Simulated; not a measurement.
Values are calculated unless marked as measured or tabulated.
All-electron atom: Co4+ in [Ar] 3d5.

Code: a radial shooting solver on a logarithmic mesh with Libxc functionals. Model: non-relativistic Kohn-Sham, PBE, spin-unpolarised, spherical densities, point nucleus.

Energy parts (hartree):
| part | energy |
|---|---|
| total | -1378.08732 |
| kinetic | 1377.13351 |
| electron-nucleus | -3232.21652 |
| Hartree | 534.04124 |
| exchange-correlation | -57.04556 |

Orbitals (lengths in bohr, moments of r in powers of bohr; r(max) is where P^2 peaks):
orbital	occ.	eigenvalue (hartree)	r(max)
1s	2	-278.5050	0.03750
2s	2	-34.78086	0.2161
2p	6	-30.50111	0.1733
3s	2	-5.88163	0.6719
3p	6	-4.58628	0.6745
3d	5	-2.43707	0.6384
4s	0	-1.64760	1.852
4p	0	-1.33642	2.047

The highest occupied level is 3d at -66.316 eV. Summed over all electrons, <r^2> = 11.08 bohr^2, which gives a Langevin (diamagnetic) susceptibility term of -8.78 x 10^-6 cm^3/mol. For comparison, the ionisation energy in NIST's Atomic Spectra Database is 79.5 eV (semi-empirical). In exact Kohn-Sham theory the highest level is minus the ionisation energy, but local and semilocal functionals leave it too shallow, through self-interaction and a potential that decays too fast; potentials with the right tail come closer. The electron density at the nucleus is 1.338e+04 e/bohr^3. The density falls to 0.001 e/bohr^3 at r = 2.48 bohr.

Run on one thread of a shared host, so times are rough (Arm Neoverse V2): 0.07 s of CPU time, 0.07 s wall, 15 iterations on 2476 mesh points.

Beside tabulated values, note that spin-unpolarised runs miss the spin-polarisation part of the exchange energy of open shells.
